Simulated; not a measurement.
Task: These are the eigenvalues of the occupied orbitals of an atom or ion with whole-number occupations (eV). Calculated with a radial shooting solver on a logarithmic mesh with Libxc functionals: scalar-relativistic Kohn-Sham, LDA (Slater exchange, Perdew-Zunger correlation), spin-polarised, spherical densities, finite nucleus; Fermi nuclear charge, rms radius of each element as measured or else 0.836 A^(1/3) + 0.57 fm.

1s up: -153653.4
1s down: -153653.2
2s up: -30078.30
2s down: -30078.22
2p up: -23840.34
2p down: -23840.24
3s up: -7868.169
3s down: -7868.097
3p up: -6179.323
3p down: -6179.247
3d up: -4962.418
3d down: -4962.344
4s up: -2140.352
4s down: -2140.240
4p up: -1591.414
4p down: -1591.294
4d up: -1127.938
4d down: -1127.812
4f up: -667.9681
4f down: -667.8493
5s up: -512.5082
5s down: -512.2899
5p up: -334.1502
5p down: -333.9230
5d up: -172.9829
5d down: -172.6509
6s up: -85.7897
6s down: -84.5146
6p up: -43.5432
6p down: -42.0606
5f up: -26.6465
5f down: -25.8713
7s up: -11.1144
7s down: -9.8322
7p up: -4.1125

Which element is it, and in what charge state? The configuration may be excited. Open shells, if any, are filled with parallel spins first.

Result: Z = 103, lawrencium, charge 0: Lr in [Hg] 5f14 6p4 7s2 7p3. The list shows which subshells hold electrons but not how many an open one holds; the 1s level, -5646.7 hartree, gives Z - s = 106.3 by -(Z - s)^2/2, which with screening and relativity narrows Z to a few neighbours, and the depths of the outer levels then fix element, charge and occupations together.

Timing: the run behind this took 0.53 s on one thread (processor not recorded).
